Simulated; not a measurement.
A set of 12 reactions (ligand exchange), with CCSD(T)/CBS values in kJ/mol:

| reaction | ΔE |
| --- | --- |
| `C#[C][SnH]([F])[Cl]` + H₂S → `[F][SnH]([SH])[Cl]` + `C#C` | -48.9 |
| `C[Si](C)(C)[O][Ga]([Cl])[Cl]` + `OBF` → `C[Si](C)(C)OBF` + `[OH][Ga]([Cl])[Cl]` | 12.6 |
| `CC1=CC(C)=[O+][B-](O)(Cl)O1` + H–F → `CC1=CC(C)=[O+][B-](O)(F)O1` + HCl | -51.7 |
| `[CH3][Zr]12345678([OH])([C@H]9[C@@H]1[C@@H]2[C@@H]3[C@H]94)[C@H]1[C@@H]5[C@@H]6[C@@H]7[C@H]18` + HCl → `[OH][Zr]12345678([Cl])([C@H]9[C@@H]1[C@@H]2[C@@H]3[C@H]94)[C@H]1[C@@H]5[C@@H]6[C@@H]7[C@H]18` + CH₄ | -207.0 |
| `[CH3][Zr]12345678([OH])([C@H]9[C@@H]1[C@@H]2[C@@H]3[C@H]94)[C@H]1[C@@H]5[C@@H]6[C@@H]7[C@H]18` + H–F → `[OH][Zr]12345678([F])([C@H]9[C@@H]1[C@@H]2[C@@H]3[C@H]94)[C@H]1[C@@H]5[C@@H]6[C@@H]7[C@H]18` + CH₄ | -198.3 |
| `[CH3][Zr]12345678([OH])([C@H]9[C@@H]1[C@@H]2[C@@H]3[C@H]94)[C@H]1[C@@H]5[C@@H]6[C@@H]7[C@H]18` + H–F → `[CH3][Zr]12345678([F])([C@H]9[C@@H]1[C@@H]2[C@@H]3[C@H]94)[C@H]1[C@@H]5[C@@H]6[C@@H]7[C@H]18` + H₂O | -56.2 |
| `C[Si](C)(C)[O][Ga]([Cl])[Cl]` + H₂Se → `[Cl][Ga]([Cl])[SeH]` + `C[Si](C)(C)O` | -32.2 |
| `[OH][Ti]12345678([F])([C@H]9[C@@H]1[C@@H]2[C@@H]3[C@H]94)[C@H]1[C@@H]5[C@@H]6[C@@H]7[C@H]18` + CH₃OH → `C[O][Ti]12345678([F])([C@H]9[C@@H]1[C@@H]2[C@@H]3[C@H]94)[C@H]1[C@@H]5[C@@H]6[C@@H]7[C@H]18` + H₂O | -13.0 |
| `[SiH3][O][Al]([SH])[Br]` + HCl → `[SiH3][O][Al]([Cl])[Br]` + H₂S | -44.3 |
| `CC(C)(C)[SiH3]` + `OC(F)[SiH3]` → `FC([SiH3])O[SiH3]` + `CC(C)C` | -96.4 |
| `[SiH3][O][Al]([SH])[Br]` + HCl → `[SiH3][O][Al]([SH])[Cl]` + HBr | 1.4 |
| `[OH][Ti]12345678([F])([C@H]9[C@@H]1[C@@H]2[C@@H]3[C@H]94)[C@H]1[C@@H]5[C@@H]6[C@@H]7[C@H]18` + H–F → `[F][Ti]12345678([F])([C@H]9[C@@H]1[C@@H]2[C@@H]3[C@H]94)[C@H]1[C@@H]5[C@@H]6[C@@H]7[C@H]18` + H₂O | -51.1 |

Calculated with an electronic-structure code (gas phase, PBE0-D4/def2-TZVP geometries, no zero-point term in ΔE). CCSD(T)/CBS is the MP2 limit (def2-TZVPP, def2-QZVPP) plus CCSD(T) − MP2 in def2-TZVPP, frozen cores. This one scheme is used for every species. DFT in def2-TZVPP. B3LYP here is the variant with VWN-RPA as its local correlation; programs differ in this. def2 core potentials past Kr. For Br, Ga, Se, Sn, Ti, Zr outer-core shells are correlated without core-valence functions, which leaves a few kJ/mol of doubt a bond. Scalar relativity is left out up to krypton. One conformer a species, not always the lowest.

Question: Give the mean, mean absolute and largest difference (level minus CCSD(T)/CBS, kJ/mol) for: r2SCAN-D4, PBE0-D4, B3LYP-D4, ωB97X-V, ωB97M-V, B2PLYP, PBE, B3LYP, HF/def2-TZVPP, MP2/def2-TZVPP, CCSD/def2-TZVPP, HF/CBS(def2), MP2/CBS(def2), CCSD/CBS(def2). (Estimate.)

Answer: Computed: 
```csv
level,mean,mean absolute,largest
r2SCAN-D4,-5.7,6.4,-23.7
PBE0-D4,-1.8,4.7,-9.2
B3LYP-D4,-4.8,5.8,-21.6
ωB97X-V,-4.3,6.0,-22.2
ωB97M-V,-3.3,4.5,-14.8
B2PLYP,-5.2,6.5,-21.2
PBE,-4.3,8.1,-20.5
B3LYP,-9.1,11.3,-33.1
HF/def2-TZVPP,-13.3,16.7,-41.9
MP2/def2-TZVPP,3.1,3.8,8.4
CCSD/def2-TZVPP,-0.6,4.5,-10.6
HF/CBS(def2),-13.5,17.3,-42.4
MP2/CBS(def2),1.8,4.1,10.4
CCSD/CBS(def2),-1.8,2.3,-4.8
```

The largest T1 diagnostic in the set is 0.019, for `C[O][Ti]12345678([F])([C@H]9[C@@H]1[C@@H]2[C@@H]3[C@H]94)[C@H]1[C@@H]5[C@@H]6[C@@H]7[C@H]18` (customary mark 0.02).

CCSD(T)/CBS is a level of theory with its own doubt, and the functionals carry their triple-zeta basis error, so these figures describe this set and don't rank the functionals.

Wall times of runs on species here (2 to 27 atoms): PBE0-D4/def2-TZVPP single point (33 runs), 0.15 to 12 s each on 2 to 11 threads, plus one NVIDIA H100 GPU for 11 of the runs; B3LYP-D4/def2-TZVPP single point (33 runs), 0.25 to 15 s each on 2 to 11 threads, plus one NVIDIA H100 GPU for 11 of the runs; wB97X-V/def2-TZVPP single point (33 runs), 0.4 to 19 s each on 2 to 11 threads, plus one NVIDIA H100 GPU for 11 of the runs; CCSD(T)/def2-QZVPP single point (10 runs), 0.75 to 87 s each on 2 threads; PBE0-D4/def2-TZVP relaxation (33 runs), 0.6 to 95 s each on 2 to 11 threads, plus one NVIDIA H100 GPU for 12 of the runs; PBE0-D4/def2-TZVP vibrational analysis (20 runs), 0.8 s to 2.8 min each on 2 to 4 threads, plus one NVIDIA H100 GPU for one of the runs. They ran on various AMD EPYC, Arm Neoverse and Intel Xeon processors (where recorded). Some hosts and some GPUs were shared with other jobs. The program was a development build.
